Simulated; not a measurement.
Consider the cleavage of the Si–Si bond: `C=C(N)[SiH2][SiH3]` + `OB(Cl)Cl` → `[SiH3]OB(Cl)Cl` + `C=C(N)[SiH3]`.

Isolated molecules relaxed with PBE0-D4/def2-TZVP; ΔE leaves out vibrations. CCSD(T)/CBS adds triple-zeta CCSD(T) − MP2 to the extrapolated MP2 energy (def2 sets, frozen cores). This one scheme is used for every species. DFT in def2-TZVPP. Each species was taken in one conformer, which may not be the lowest.

| level | ΔE (kcal/mol) | difference from CCSD(T)/CBS |
| --- | --- | --- |
| PBE-D4 | -14.2 | 6.4 |
| revPBE-D4 | -14.4 | 6.2 |
| BLYP-D4 | -19.5 | 1.1 |
| PBE0-D4 | -16.0 | 4.6 |
| r2SCAN0-D4 | -19.3 | 1.3 |
| CCSD/def2-SVP | -19.2 | 1.4 |
| HF/def2-TZVPP | -27.1 | -6.5 |
| CCSD(T)/def2-TZVPP | -20.4 | 0.2 |
| SCS-MP2/def2-QZVPP | -23.7 | -3.1 |
| CCSD/CBS(def2) | -21.5 | -0.9 |
| CCSD(T)/CBS | -20.6 | 0 |

Largest T1 diagnostic among the species: 0.013.

From BLYP to BHLYP (50 % exact exchange), in def2-TZVPP and without D4, ΔE moves by −3.6 kcal/mol. In def2-TZVPP, CCSD(T) changes the Hartree–Fock value by +6.7 kcal/mol (the triples alone add +0.9 kcal/mol) and MP2 changes it by +5.0 kcal/mol.

CCSD(T)/CBS has its own doubt, a few kJ/mol and more with outer-core shells, so smaller differences from it don't rank the levels.

Wall-clock times of runs on species here (5 to 14 atoms): revPBE-D4/def2-TZVPP single point (4 runs), 1.3 to 2.5 s each on 2 to 4 threads; CCSD(T)/def2-TZVPP single point (4 runs), 4.5 s to 12 min each on 2 to 4 threads, plus one NVIDIA H100 GPU for one of the runs. They ran on various AMD EPYC and Arm Neoverse processors. The hosts and some GPUs were shared, and the program was a development build.
